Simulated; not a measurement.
Species: Pm. Configuration: [Xe] 4f5 6s2. Method: Dirac Kohn-Sham, RPBE, spin-unpolarised, spherical densities, finite nucleus; open shells fill j = l - 1/2 first; Fermi nuclear charge, rms radius 4.962 fm; computed with a radial shooting solver on a logarithmic mesh with Libxc functionals.

Radial electron density D(r) = 4 pi r^2 rho(r):

```
   r/bohr * D(r) (the largest magnitude, 106, reaches the edge; | marks zero)
 0.003879 |             *
 0.004516 |                *
 0.005299 |                    *
 0.006169 |                        *
 0.007239 |                            *
 0.008428 |                                *
 0.009811 |                                   *
  0.01151 |                                       *
   0.0134 |                                         *
  0.01573 |                                          *
  0.01831 |                                         *
  0.02132 |                                        *
  0.02502 |                                      *
  0.02912 |                                     *
  0.03418 |                                     *
  0.03979 |                                       *
  0.04632 |                                           *
  0.05436 |                                                 *
  0.06328 |                                                     *
  0.07426 |                                                      *
  0.08645 |                                                   *
   0.1006 |                                              *
   0.1181 |                                         *
   0.1375 |                                        *
   0.1601 |                                           *
   0.1878 |                                               *
   0.2187 |                                              *
   0.2566 |                                       *
   0.2987 |                            *
   0.3478 |                    *
   0.4081 |                  *
   0.4751 |                    *
   0.5575 |                     *
   0.6491 |                   *
   0.7556 |              *
   0.8867 |         *
    1.032 |      *
    1.211 |     *
     1.41 |    *
    1.642 |   *
    1.927 |  *
    2.243 | *
    2.632 |*
    3.064 |*
    3.567 *
    4.186 *
    4.873 *
    5.719 *
    6.658 *
    7.751 *
    9.096 *
    10.59 *
    12.43 *
    14.47 *
```

D(r) has 4 maxima, at r = 0.0162, 0.0713, 0.200, 0.553 bohr, and minima at 0.0313, 0.132, 0.402 bohr, inside which lie 2.02, 11.21, 29.21 electrons.

The run behind this needed 0.15 s on one thread (processor not recorded).
